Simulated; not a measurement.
Values are calculated unless marked as measured or tabulated.
Fr, configuration [Rn] 7s1. Level of theory: scalar-relativistic Kohn-Sham, LB94 model potential, spin-polarised, spherical densities, finite nucleus; open shells are filled with parallel spins first (spin-orbit coupling, left out, can overturn this in heavy ions); Fermi nuclear charge, rms radius 5.6951 fm (a radial shooting solver on a logarithmic mesh with Libxc functionals).

Normalised radial functions P(r) = r R(r), r in bohr:

r	5d down	6s up
0.002932	0.0003	0.0950
0.00344	0.0005	0.1013
0.004037	0.0007	0.1066
0.004776	0.0011	0.1106
0.005604	0.0017	0.1123
0.006577	0.0026	0.1111
0.00778	0.0041	0.1057
0.00913	0.0061	0.0958
0.01071	0.0092	0.0802
0.01257	0.0138	0.0583
0.01487	0.0209	0.0281
0.01745	0.0306	-0.0070
0.02048	0.0445	-0.0468
0.02423	0.0648	-0.0904
0.02843	0.0912	-0.1289
0.03337	0.1259	-0.1581
0.03916	0.1698	-0.1705
0.04632	0.2253	-0.1574
0.05436	0.2845	-0.1148
0.06379	0.3443	-0.0429
0.07546	0.3968	0.0550
0.08855	0.4224	0.1506
0.1039	0.4072	0.2216
0.1219	0.3354	0.2391
0.1442	0.1897	0.1782
0.1693	-0.0096	0.0463
0.1986	-0.2401	-0.1248
0.235	-0.4624	-0.2812
0.2758	-0.5929	-0.3383
0.3236	-0.5900	-0.2614
0.3798	-0.4274	-0.0582
0.4492	-0.1019	0.2186
0.5272	0.2935	0.4327
0.6186	0.6825	0.4968
0.7318	0.9900	0.3527
0.8588	1.1289	0.0455
1.008	1.1054	-0.3336
1.183	0.9506	-0.6687
1.399	0.7116	-0.8750
1.642	0.4780	-0.9011
1.927	0.2848	-0.7905
2.279	0.1445	-0.5934
2.675	0.0657	-0.3933
3.139	0.0256	-0.2263
3.683	0.0083	-0.1117
4.357	0.0021	-0.0443
5.113	0.0004	-0.0152
6	0.0001	-0.0042
7.098	0.0000	-0.0008
8.329	0.0000	-0.0001
9.775	0.0000	0.0000
11.47	0.0000	0.0000
13.57	0.0000	0.0000
15.92	0.0000	0.0000

5d down: eigenvalue -63.932 eV, 2 radial nodes at r = 0.168, 0.469 bohr, <r> = 1.03 bohr, 90 % of the charge inside 1.51 bohr. 6s up: eigenvalue -33.486 eV, 5 radial nodes at r = 0.0169, 0.0689, 0.177, 0.394, 0.876 bohr, <r> = 1.73 bohr, 90 % of the charge inside 2.48 bohr.

Run time: the run behind this took 16 s (wall time) on one thread (processor not recorded).
